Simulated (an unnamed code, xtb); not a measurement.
One start, two levels: [Al(OSiH3)2]+ (intended: SMILES [SiH3][O][Al+][O][SiH3]), every atom displaced at random, sigma 0.20 A.

```xyz
11

Al     0.0401     0.1411    -0.0607
O      0.5772    -0.3688     1.5474
Si     0.4861    -0.6174     3.3350
H      1.6992    -0.3138     3.6219
H      0.1825    -2.2475     3.1335
H     -1.2715    -0.6182     3.6544
O     -0.1274     0.2689    -1.2936
Si    -0.3314     0.6981    -3.1410
H      0.3074    -0.0093    -4.2164
H      0.3318     2.2796    -3.2238
H     -1.8941     0.7873    -3.3565
```
Charge +1, spin multiplicity 1.

With GFN2-xTB in xtb the first stationary point (very flat minimum (lowest mode 7i cm⁻¹; its symmetry is not resolved)) lies 206.1 kcal/mol below the start; the intended bonds are there; point group D3.

Q: What does B3LYP (VWN5)/def2-TZVP, restricted (unnamed code) give from the same start?

A: The same connectivity: the first stationary point (very flat minimum (lowest mode 9i cm⁻¹; its symmetry is not resolved)) lies 216.5 kcal/mol below the start; the intended bonds are there; point group D3.
Bonds (Å): Al1–O2 1.611, Al1–O7 1.611, O2–Si3 1.704, Si3–H4 1.472, Si3–H5 1.472, Si3–H6 1.472, O7–Si8 1.704, Si8–H9 1.472, Si8–H10 1.472, Si8–H11 1.472; angles (°): O2–Al1–O7 180.0, Al1–O2–Si3 179.9, O2–Si3–H4 105.9, O2–Si3–H5 105.9, O2–Si3–H6 105.9, H4–Si3–H5 112.8, H4–Si3–H6 112.8, H5–Si3–H6 112.8, Al1–O7–Si8 179.9, O7–Si8–H9 105.9, O7–Si8–H10 105.9, O7–Si8–H11 105.9, H9–Si8–H10 112.8, H9–Si8–H11 112.8 (the first ones only).  Bonds are judged by distance (1.2 times the sum of covalent radii, 1.32 for bridging hydrogen, 1.5 where pieces are held stiffly; atoms across a flat four-ring of two O, N, S or halogen bridges, and doubly bridged s-block atoms, are not joined).
